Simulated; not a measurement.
PBE against PBE0 for [Mo(O)F3]+, multiplicity 1. Each level is taken at its own relaxed geometries (where no basis is named, def2-TZVP with def2 ECPs; DFT functionals carry a dispersion term only where D3 is named).

The structure compared is the lowest at PBE0 among those that both levels reach and that pass the checks made (modes over 15 cm⁻¹, clear bonding, no singlet with degenerate open orbitals and, where defined, T1 under 0.022 for singlets or 0.03 for open shells and <S²> within 0.1 of the pure value). Its geometry at PBE0:

```xyz
5

Mo    -0.0135    -0.0069     0.0157
O      0.9880     0.5095    -1.1477
F      0.9811    -0.8920     1.1800
F     -1.2068    -1.0474    -0.7725
F     -0.7488     1.4369     0.7247
```
Charge +1, spin multiplicity 1.

```tsv
quantity	PBE	PBE0	PBE − PBE0
mean F–Mo bond (Å)	1.791	1.769	+0.022
mean O–Mo bond (Å)	1.649	1.620	+0.029
highest mode (cm⁻¹)	1088	1172	-84
harmonic zero-point energy (kcal/mol)	6.64	7.03	-0.39
```

The ab initio and DFT runs are restricted. Only some starts were tried; other isomers or loose complexes may lie lower. Modes are matched by rank, not by symmetry. 

PBE0 is itself an approximate functional, so these are differences between two approximations. Differences are taken before rounding.
Like structures have the same bonds, angles within 12° and torsions within 30°; open shells and d-metal species must also agree within 0.045 Å and 12 % in the top mode, and such a diatomic may not be both longer by over 0.015 Å and stiffer by over 3 % at one level, to screen out the grossest mismatches of electronic state.
Bonds are judged by distance (1.2 times the sum of covalent radii, 1.32 for bridging hydrogen, 1.5 where pieces are held stiffly; atoms across a flat four-ring of two O, N, S or halogen bridges, and doubly bridged s-block atoms, are not joined).
